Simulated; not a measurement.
AlBH4OSiTe (`O[B]1[SiH2][Al]1[TeH]`). Charge 0, multiplicity 1. Te takes the def2 core potential.

```xyz
9

O    -2.512    0.407   -0.293
B    -1.263   -0.069   -0.140
Si   -0.394   -1.626    0.650
Al    0.741    0.418    0.259
Te    3.090    1.409    0.219
H    -2.555    1.338   -0.522
H     0.868   -1.407   -0.254
H    -0.483   -3.115    0.803
H     2.507    2.645   -0.722
```

Task: List the harmonic frequencies (cm⁻¹, unscaled) at PBE0-D4/def2-TZVP. (Best estimate.)

Result: The calculation gave: 74, 77, 115, 174, 265, 292, 326, 420, 453, 477, 517, 550, 593, 646, 1016, 1144, 1393, 1836, 2137, 2144, 3880.

Task: Is this a minimum?

Result: Yes, all 21 modes are real.

Task: Give the ideal-gas thermochemistry at 298.15 K and 1 bar (rigid rotor, harmonic oscillator; point group C1, symmetry number 1).

Result: Zero-point energy 110.9 kJ/mol; H(298) − E = 135.8 kJ/mol; entropy 395.5 J/(mol·K), of which translation 175.7, rotation 125.6, vibration 94.1; G(298) − E = 17.9 kJ/mol. Modes under 100 cm⁻¹ are hindered rotations or soft bends, so the harmonic entropy is rough.

Wall times of runs on this molecule (9 atoms): PBE0-D4/def2-TZVP relaxation, 19 s; PBE0-D4/def2-TZVP vibrational analysis, 92 s. They ran on 4 threads (processor not recorded). The program was a development build.
